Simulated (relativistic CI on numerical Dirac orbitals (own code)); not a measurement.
**Sensitivity of the levels of Lr10+ to α and to the nuclear radius**

Computed by Dirac-Coulomb-Breit CI, orbitals from a KLI potential per configuration, derivatives by finite differences, unscaled Slater integrals, QED left out (own radial code, finite nucleus).

Configuration list (outside the closed core [Rn]): 5f7.

With x = (α/α₀)² − 1 an excitation energy changes as ω = ω₀ + qx; K = 2q/ω₀ is the relative enhancement. Terms are leading LS components, so labels can repeat. The field-shift factor is F = δν/δ⟨r²⟩ for the transition from the lowest level.

Lowest level 5f7 8S°_7/2.

```tsv
Level	ω₀ (cm⁻¹)	q (cm⁻¹)	K	F (GHz/fm²)
5f7 8S°_7/2	26188.8	-19150	-1.46	-1.96
5f7 6P°_5/2	37883.7	-4246	-0.224	4.3
5f7 6I°_7/2	40408.6	942.3	0.0466	6.26
5f7 6I°_9/2	41054.7	-7763	-0.378	3.68
5f7 6P°_3/2	44394.0	3191	0.144	7.52
5f7 6I°_17/2	45468.6	-3382	-0.149	5.66
5f7 6I°_11/2	47620.8	-148.8	-0.00625	6.97
5f7 6I°_13/2	49993.2	1626	0.0651	7.84
5f7 6D°_9/2	51354.3	3762	0.146	8.67
5f7 6I°_15/2	51647.4	6474	0.251	9.55
5f7 4D°_7/2	54842.0	25.56	0.000932	8.06
5f7 4G°_5/2	58343.0	-770.8	-0.0264	8.36
5f7 6I°_7/2	61432.5	12100	0.394	12.7
```

At this charge energies of transitions that change n are usually good to better than 1 %, and those within a shell (Δn = 0) to a few per cent. Terms inside the open d or f shell come out 10 to 20 % too wide with unscaled integrals. Levels and lines within the n = 5 or 6 shells can be off by up to 10 % or somewhat more, and those that change n by about 2 %, since core polarisation is missing.
